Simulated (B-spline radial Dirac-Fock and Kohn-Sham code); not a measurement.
**Widths and yields of inner-shell holes in Cm⁴⁺**

System: curium as Cm⁴⁺ in the configuration [Rn] 5f6.

Method: independent-particle radiative and Coulomb Auger rates from relativistic LDA hole-state orbitals, with Dirac-Fock energies. Computed with a radial finite-basis atomic code.

Partial widths are in eV. Coster-Kronig decay leaves a hole in the same principal shell; its rates are the weakest part of the model, often 1.5 to 2.5 times too large and more for N holes. Holes without an open Auger channel, or with an unreliable SCF state, are not listed.

```tsv
hole	radiative	Auger	Coster-Kronig	total	fluorescence yield	lifetime (fs)
1s	108	2.22	0	110	0.980	0.00599
2s	3.06	2.31	11.5	16.9	?	?
2p1/2	5.24	3.14	2.53	10.9	0.481	0.0603
2p3/2	4.37	4.82	0	9.18	0.476	0.0717
3s	0.151	1.75	18.1	20.0	0.00755	0.0329
3p1/2	0.162	1.85	13.4	15.4	0.0105	0.0427
3p3/2	0.182	2.67	8.60	11.5	0.0159	0.0575
3d3/2	0.240	3.67	0.346	4.25	0.0565	0.155
3d5/2	0.221	3.94	0	4.16	0.0531	0.158
4s	0.00955	0.514	11.1	11.6	0.000820	0.0565
4p1/2	0.0116	0.556	11.3	11.9	0.000972	0.0554
4p3/2	0.00806	0.637	8.15	8.80	0.000917	0.0748
4d3/2	0.00541	0.756	5.05	5.81	0.000931	0.113
4d5/2	0.00415	0.866	5.53	6.40	0.000648	0.103
4f5/2	0.000185	0.433	0	0.433	0.000426	1.52
4f7/2	0.000166	0.527	0	0.527	0.000314	1.25
```

**Question.** What are the fluorescence yield and the lifetime of the 2s hole?

**Answer.** The yield is the radiative width over the total, 0.182, and the lifetime is ħ/Γ = 0.0390 fs.
